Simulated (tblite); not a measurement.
All values are computed: GFN2-xTB (tblite) harmonic vibrations without scaling, gas phase. Against measured fundamentals such values can be off by several per cent, at times by over 20. Modes of hydrogen on phosphorus and silicon can be 10 to 20 % off. One conformer each. Thermal functions are those of the rigid rotor and harmonic oscillator, without mixing of conformers.

Question: Order these by their heat capacity Cp at 298.15 K, highest first (J/(mol K)).
A. `C1(=O)CO[C@H]([SiH2]1)CF`
B. `CC1=NNC[C@H]1C`
C. `N(/N=C\CC)=C\C`
D. `C(C)CCPCC`
E. `COCP(C)(C)=O`
F. `C#Cc1c(CC)cnnc1[SiH3]`

Answer: F (200.4), D (159.6), E (156.9), A (142.8), C (133.7), B (123.0).

```
                 SMILES  atoms  mass (u)  symmetry number  modes under 300 cm⁻¹  ZPE (kJ/mol)  S translation (J/(mol K))  S rotation  S vibration      S     Cp
  C#Cc1c(CC)cnnc1[SiH3]     21    162.06                1                     9         397.9                      172.3       128.2        164.9  465.4  200.4
                CCCCPCC     22    118.09                1                     9         512.7                      168.4       122.2        133.8  424.4  159.6
           COCP(C)(C)=O     18    122.05                1                     9         382.7                      168.8       118.0        124.5  411.3  156.9
O=C1CO[C@@H](CF)[SiH2]1     15    134.02                1                     4         270.1                      169.9       119.7         92.1  381.8  142.8
           C/C=N/N=C\CC     17     98.08                1                     6         375.7                      166.0       117.4        105.9  389.3  133.7
         CC1=NNC[C@H]1C     17     98.08                1                     5         384.4                      166.0       114.1         71.2  351.3  123.0
```

Entropies and Cp are for 298.15 K and 1 bar.

Timing: 4 of the runs behind this (GFN2-xTB harmonic vibrations; inputs of 15 to 21 atoms) took 0.48 to 1.1 s of wall time each, on one thread of various AMD EPYC, Arm Neoverse and Intel Xeon processors. The hosts were shared, so the times are rough.
